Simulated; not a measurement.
Pa, configuration [Rn] 5f2 6d1 7s2. Calculated with a radial shooting solver on a logarithmic mesh with Libxc functionals: scalar-relativistic Kohn-Sham, LDA (Slater exchange, Perdew-Wang correlation), spin-unpolarised, spherical densities, point nucleus.

Unscreened Slater integrals over Kohn-Sham orbitals (eV).

| integral | value |
|---|---|
| F0(5f,5f) | 15.673 |
| F2(5f,5f) | 7.5098 |
| F4(5f,5f) | 4.8066 |
| F6(5f,5f) | 3.4940 |
| F0(5f,6d) | 9.3073 |
| F2(5f,6d) | 3.1498 |
| F4(5f,6d) | 1.7265 |
| G1(5f,6d) | 2.3350 |
| G3(5f,6d) | 1.5932 |
| G5(5f,6d) | 1.1587 |
| F0(5f,7s) | 7.4756 |
| G3(5f,7s) | 0.63577 |
| F0(5f,6p) | 13.984 |
| F2(5f,6p) | 6.5359 |
| G2(5f,6p) | 4.9310 |
| G4(5f,6p) | 3.5227 |
| F0(6d,6d) | 7.4645 |
| F2(6d,6d) | 3.7878 |
| F4(6d,6d) | 2.4643 |
| F0(6d,7s) | 6.5152 |
| G2(6d,7s) | 2.6397 |
| F0(6d,6p) | 9.1478 |
| F2(6d,6p) | 3.9447 |
| G1(6d,6p) | 4.0239 |
| G3(6d,6p) | 2.5032 |
| F0(7s,7s) | 5.9824 |
| F0(7s,6p) | 7.3775 |
| G1(7s,6p) | 0.70020 |
| F0(6p,6p) | 13.145 |
| F2(6p,6p) | 7.1639 |

Derived for the open shells (J is the average intra-shell exchange parameter used in DFT+U). 5f: F4/F2 = 0.640, F6/F2 = 0.465, J = (286 F2 + 195 F4 + 250 F6)/6435 = 0.6152 eV. 6d: Racah B = F2/49 - 5 F4/441 = 0.04936 eV, C = 35 F4/441 = 0.1956 eV, C/B = 3.96, F4/F2 = 0.651, J = (F2 + F4)/14 = 0.4466 eV.

Time and hardware: the calculation behind this needed 0.15 s of wall time on one thread (processor not recorded).
